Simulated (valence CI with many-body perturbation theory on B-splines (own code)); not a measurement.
**Energy levels of Db CI**

Level of theory: configuration interaction combined with many-body perturbation theory (CI+MBPT): three valence electrons over a frozen Dirac-Fock core [He], radial functions for each j: 11 s, 11 p, 10 d, 8 f, 5 g, 2 h, with the one-electron correlation potential Σ1 (screened to all orders), the two-electron term Σ2, the three-electron term Σ3, Breit, model QED; selected single and double excitations, second order for the rest, scaled by the run's own slope (own B-spline code, finite nucleus).

The last digits are not significant, and no measured levels were compared; by estimate large intervals hold to a few tenths of a per cent, small ones and those within an open d or f shell to about a per cent.

Levels 46 to 90 of 195, with energies above the lowest level, (2s^2 2p1/2) J=1/2. "Leading %" is the weight of the configuration and term that name the level; weights of strongly mixed levels are sums over their largest components and can fall short, so below about 35 % the name and the second component can differ from the true leading terms, or belong to a minority configuration. In the jj column 3d3/2^4 stands for four electrons in 3d with j = 3/2. Lifetimes count E1, E2, E3, M1 and M2 decay at the calculated energies, and are blank where another channel may lead or the interval is too uncertain; long ones can be off by a factor of two.

```tsv
No.	Configuration	Term	J	E (× 10³ cm⁻¹)	Leading %	Lifetime	Second component	Leading jj
46	2s2p3p	²D	5/2	276070	44	377 as	38 % 2s2p3p ⁴D	2s 2p3/2 3p1/2 (100 %)
47	2s2p3s	²P°	1/2	276080	89	344 as	11 % 2s2p3s ⁴P°	2s 2p3/2 3s (100 %)
48	2s2p3p	⁴P	3/2	276120	45	942 as	28 % 2s2p3p ⁴S	2s 2p3/2 3p1/2 (100 %)
49	2s2p3s	²P°	3/2	276230	83	621 as	17 % 2s2p3s ⁴P°	2s 2p3/2 3s (100 %)
50	2s²4s	²S	1/2	277000	87	420 as	5 % 2s2p3p ²P	2s^2 4s (87 %)
51	2s2p3p	²D	3/2	277300	60	453 as	19 % 2s2p3p ²P	2s 2p3/2 3p1/2 (99 %)
52	2s2p3p	²P	1/2	277330	40	490 as	19 % 2s2p3p ²S	2s 2p3/2 3p1/2 (87 %)
53	2s²4p	²P°	1/2	277520	98	1.63 fs		2s^2 4p1/2 (98 %)
54	2p²3s	⁴P	3/2	278830	88	739 as	9 % 2p²3s ²P	2p1/2 2p3/2 3s (100 %)
55	2p²3s	²D	5/2	278920	66	679 as	34 % 2p²3s ⁴P	2p1/2 2p3/2 3s (100 %)
56	2p²3s	²P	1/2	278960	65	388 as	33 % 2p²3s ⁴P	2p1/2 2p3/2 3s (98 %)
57	2p²3s	²D	3/2	279040	63	405 as	35 % 2p²3s ²P	2p1/2 2p3/2 3s (99 %)
58	2s2p4s	⁴P°	1/2	279530	51	282 as	19 % 2p²3p ⁴P°	2s 2p1/2 4s (62 %)
59	2p²3p	⁴D°	3/2	279640	48	210 as	22 % 2p²3p ²D°	2p1/2 2p3/2 3p1/2 (93 %)
60	2p²3p	⁴P°	1/2	279700	30	459 as	28 % 2s2p4s ⁴P°	2p1/2 2p3/2 3p1/2 (62 %)
61	2p²3p	²F°	5/2	279710	51	221 as	30 % 2p²3p ²D°	2p1/2 2p3/2 3p1/2 (100 %)
62	2s2p4s	⁴P°	3/2	279910	52	899 as	40 % 2s2p4s ²P°	2s 2p1/2 4s (93 %)
63	2s2p4p	⁴D	1/2	279990	68	859 as	21 % 2s2p4p ²P	2s 2p1/2 4p1/2 (100 %)
64	2s2p4s	²P°	1/2	280030	89	958 as	10 % 2s2p4s ⁴P°	2s 2p1/2 4s (99 %)
65	2s2p4p	⁴D	3/2	280300	38	600 as	36 % 2s2p4p ²D	2s 2p1/2 4p1/2 (100 %)
66	2s2p4p	⁴P	1/2	280490	42	886 as	31 % 2s2p4p ²S	2s 2p1/2 4p1/2 (100 %)
67	2p²3p	²P°	3/2	280580	43	231 as	23 % 2p²3p ²D°	2p1/2 2p3/2 3p1/2 (99 %)
68	2p²4s	⁴P	1/2	284090	44	922 as	32 % 2p²4s ²S	2p1/2^2 4s (98 %)
69	2p²4p	²P°	1/2	284450	48	434 as	37 % 2p²4p ⁴D°	2p1/2^2 4p1/2 (98 %)
70	2s²4p	²P°	3/2	285430	98	4.43 fs		2s^2 4p3/2 (98 %)
71	2s²4d	²D	3/2	285690	98	274 as		2s^2 4d3/2 (98 %)
72	2s²4d	²D	5/2	287500	98	337 as		2s^2 4d5/2 (98 %)
73	2s²4f	²F°	5/2	287610	98	636 as		2s^2 4f5/2 (98 %)
74	2s2p4p	⁴P	3/2	287970	31	1.98 fs	27 % 2s2p4p ⁴D	2s 2p1/2 4p3/2 (100 %)
75	2s2p4d	⁴F°	3/2	288190	57	539 as	16 % 2s2p4d ²D°	2s 2p1/2 4d3/2 (100 %)
76	2s2p4p	²D	5/2	288300	43	4.42 fs	40 % 2s2p4p ⁴D	2s 2p1/2 4p3/2 (100 %)
77	2s2p4p	²D	3/2	288310	40	1.18 fs	27 % 2s2p4p ²P	2s 2p1/2 4p3/2 (100 %)
78	2s2p4p	²P	1/2	288320	45	855 as	22 % 2s2p4p ²S	2s 2p1/2 4p3/2 (100 %)
79	2s²4f	²F°	7/2	288450	98	677 as		2s^2 4f7/2 (98 %)
80	2s2p4d	²F°	5/2	288500	39	1.03 fs	35 % 2s2p4d ⁴F°	2s 2p1/2 4d3/2 (100 %)
81	2s2p4d	²D°	3/2	288560	28	270 as	22 % 2s2p4d ²P°	2s 2p1/2 4d3/2 (100 %)
82	2s2p4d	⁴D°	1/2	288590	51	223 as	43 % 2s2p4d ²P°	2s 2p1/2 4d3/2 (100 %)
83	2s2p4d	⁴D°	5/2	290020	28	346 as	25 % 2s2p4d ⁴P°	2s 2p1/2 4d5/2 (100 %)
84	2s2p4f	⁴G	5/2	290110	42	639 as	19 % 2s2p4f ⁴F	2s 2p1/2 4f5/2 (100 %)
85	2s2p4d	²F°	7/2	290320	44	358 as	34 % 2s2p4d ⁴F°	2s 2p1/2 4d5/2 (100 %)
86	2s2p4d	²F°	5/2	290370	36	345 as	30 % 2s2p4d ²D°	2s 2p1/2 4d5/2 (100 %)
87	2s2p4d	²P°	3/2	290390	40	338 as	29 % 2s2p4d ²D°	2s 2p1/2 4d5/2 (100 %)
88	2s2p4f	²G	7/2	290420	42	653 as	31 % 2s2p4f ⁴G	2s 2p1/2 4f5/2 (100 %)
89	2s2p4f	⁴G	5/2	290440	32	633 as	31 % 2s2p4f ²F	2s 2p1/2 4f5/2 (100 %)
90	2s2p4f	⁴F	3/2	290450	45	621 as	44 % 2s2p4f ²D	2s 2p1/2 4f5/2 (100 %)
```

The calculation behind this took 70 s of wall time on one thread of AMD EPYC 7R43 (Zen 3). The host was shared, so the time is rough.
